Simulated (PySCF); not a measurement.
## Assigning NMR signals

Numbering as in the mapped SMILES `[CH:1]#[C:2][SiH2:3][Si@H:4]1[CH2:5][C@H:6]([OH:7])[CH2:8]1` (H(Xn): hydrogen on atom n). Ha(C5), Ha(C8) are cis to Si3 on the ring; Hb(C5), Hb(C8) are trans to Si3 on the ring.

Calculated, not measured (PySCF): NMR shieldings at PBE0/pcSseg-1/GIAO, GFN2-xTB structure. One averaged value for each set of equivalent atoms, isolated molecule, one conformer, non-relativistic Hamiltonian.

Scale: TMS for 13C, 1H (reference shieldings calculated alike).

(1) Assign these signals to the numbered atoms. 13C{1H} NMR (computed): δ 106.1, 84.4, 70.7, 22.7.

(2) Assign these signals to the numbered atoms. 1H NMR (500 MHz, computed): δ 4.93 (m, 1H), 4.78 (m, 1H), 4.34 (m, 2H), 1.97 (m, 2H), 1.96 (t, 1H), 1.83 (m, 2H), 0.79 (br s, 1H).

Results:

(1) 
```tsv
δ (ppm)	atoms	environment	reason
106.1	C1	terminal alkyne carbon	–
84.4	C2	alkyne carbon	the triple bond shields along its axis, which puts it between sp3 and sp2 carbons
70.7	C6	sp3 CH bonded to O	the inductive effect lowers its shielding
22.7	C5/C8	sp3 CH2 bonded to Si	–
```

(2) 
| δ (ppm) | atoms | environment | reason |
| --- | --- | --- | --- |
| 4.93 | H(C6) | hydrogen on an sp3 CH bonded to O | its carbon carries O, which withdraws density |
| 4.78 | H(Si4) | hydrogen on a silicon bonded to 2 C, Si, in a 4-membered ring | – |
| 4.34 | H(Si3) | hydrogen on a silicon bonded to C, Si | – |
| 1.97 | Ha(C5)/Ha(C8) | hydrogen on an sp3 CH2 bonded to Si | – |
| 1.96 | H(C1) | hydrogen on a terminal alkyne carbon | it lies on the axis of the triple bond, in its shielding cone |
| 1.83 | Hb(C5)/Hb(C8) | hydrogen on an sp3 CH2 bonded to Si | – |
| 0.79 | H(O7) | hydrogen on an alcohol oxygen | labile proton, position sensitive to the medium |

Ha(C5)/Ha(C8) and H(C1) lie closer than the usual error of such a calculation, so a measured spectrum could show them in the other order.

OH/NH shifts are gas-phase values; hydrogen bonding in solution moves them, usually downfield. Shifts are as computed. Against solution values, carbons near 30 ppm lie about +3 ppm off and those near 130 ppm about +5 ppm. Of 1211 compounds with measured shifts, 218 miss one by over three times the rms of a fit or turn the order of signals round; such compounds aren't used in these exercises. Multiplicities follow the n + 1 count of equivalent neighbours, as no J values were calculated; m marks all less simple cases, F and P coupling included.

The PBE0/pcSseg-1 NMR shielding run behind this (18 atoms in its input) took 55 s of wall time on one thread of Arm Neoverse N1, with a peak memory of 0.91 GiB. The host was shared with other jobs, which can slow a run.
